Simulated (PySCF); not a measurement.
C₂H₄N (SMILES C1C[N]1), doublet, at a GFN2-xTB geometry. Base run: PySCF with HF/def2-SV(P).

Here is a job for PySCF.
```python
from pyscf import gto, scf

mol = gto.M(
    atom='''
C    -0.000278   -0.322726    0.739550
N     0.022223    0.880287   -0.002247
C    -0.016102   -0.326097   -0.737894
H    -0.906945   -0.541434    1.294288
H    -0.934432   -0.547290   -1.272082
H     0.905790   -0.587246    1.274978
H     0.878303   -0.593103   -1.291393
''',
    basis='def2-sv(p)',
    charge=0,
    spin=1,
    verbose=4,
)

mf = scf.UHF(mol)
mf.kernel()
```

Variants of this job, named by their change:

| change | ΔE vs base (mEh) | fitting functions | dipole (D) |
|---|---|---|---|
| base | 0.000 | - | 2.06 |
| auxbasis = def2-tzvp-ri | -0.016 | 288 | 2.06 |
| auxbasis = even-tempered beta=3.0 | -0.136 | 254 | 2.07 |
| auxbasis = def2-universal-jfit | 2.544 | 191 | 2.06 |
| exchange = seminumerical (SGX) (with mf = sgx.sgx_fit(mf, auxbasis='def2-universal-jfit'); with mf.with_df.dfj = True) | -0.133 | 191 | 2.06 |
| only_dfj = on; auxbasis = def2-universal-jfit | -0.142 | 191 | 2.06 |
| auxbasis = even-tempered beta=1.6 | 0.084 | 574 | 2.07 |
| auxbasis = autoaux | 0.299 | 369 | 2.07 |
| auxbasis = def2-universal-jkfit | 0.063 | 299 | 2.06 |
| auxbasis = even-tempered beta=2.0 | 0.123 | 391 | 2.07 |

A fitting set is made for a task (jfit for Coulomb, jkfit for Coulomb and exchange, ri for correlation) and for a family of orbital bases.

Open shells are given as the SCF converged; they aren't shown to be the lowest states, and a large step between rows can be another state.
